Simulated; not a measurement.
Species: the bromine ion Br+. Configuration: [Ar] 3d9 4s2 4p4 4d1 (not the ground configuration).

Method: Dirac Kohn-Sham, PBE, spin-unpolarised, spherical densities, finite nucleus; open shells fill j = l - 1/2 first; Fermi nuclear charge, rms radius 4.1629 fm; computed with a radial shooting solver on a logarithmic mesh with Libxc functionals.

Energy parts (eV):
part                       energy
total                  -70834.764
kinetic                 72643.361
electron-nucleus      -170225.739
Hartree                 29223.758
exchange-correlation    -2476.145

Orbitals (lengths in bohr, moments of r in powers of bohr; <r^-3> diverges for s and p1/2; r(90%) holds 90 % of the orbital's charge):
\begin{tabular}{lrrrrrr}
orbital & occ. & eigenvalue (eV) & <r> & r(90%) & <r^-3> & <1/r> \\ \hline
1s1/2 & 2 & -13344.96 & 0.04275 & 0.0764 & - & 35.66 \\
2s1/2 & 2 & -1765.299 & 0.1893 & 0.293 & - & 7.956 \\
2p1/2 & 2 & -1592.855 & 0.1627 & 0.266 & - & 7.922 \\
2p3/2 & 4 & -1545.365 & 0.1666 & 0.272 & 1298 & 7.662 \\
3s1/2 & 2 & -266.7897 & 0.5466 & 0.812 & - & 2.629 \\
3p1/2 & 2 & -206.7481 & 0.5504 & 0.839 & - & 2.516 \\
3p3/2 & 4 & -199.7412 & 0.5605 & 0.853 & 193.4 & 2.455 \\
3d3/2 & 4 & -95.7476 & 0.5690 & 0.929 & 25.02 & 2.214 \\
3d5/2 & 5 & -94.6027 & 0.5726 & 0.935 & 24.22 & 2.198 \\
4s1/2 & 2 & -36.3571 & 1.548 & 2.28 & - & 0.8637 \\
4p1/2 & 2 & -22.6481 & 1.787 & 2.68 & - & 0.7404 \\
4p3/2 & 2 & -21.9442 & 1.819 & 2.73 & 19.49 & 0.7254 \\
4d3/2 & 1 & -5.4097 & 3.338 & 5.42 & 0.7967 & 0.3971 \\
4d5/2 & 0 & -5.3748 & 3.359 & 5.45 & 0.7694 & 0.3944 \\
\end{tabular}

The highest occupied level is 4d3/2 at -5.410 eV. The density falls to 0.001 e/bohr^3 at r = 4.17 bohr.

Run on one thread of a shared host, so times are rough (Arm Neoverse N1): 0.14 s of CPU time, 0.14 s wall, 14 iterations on 2259 mesh points.
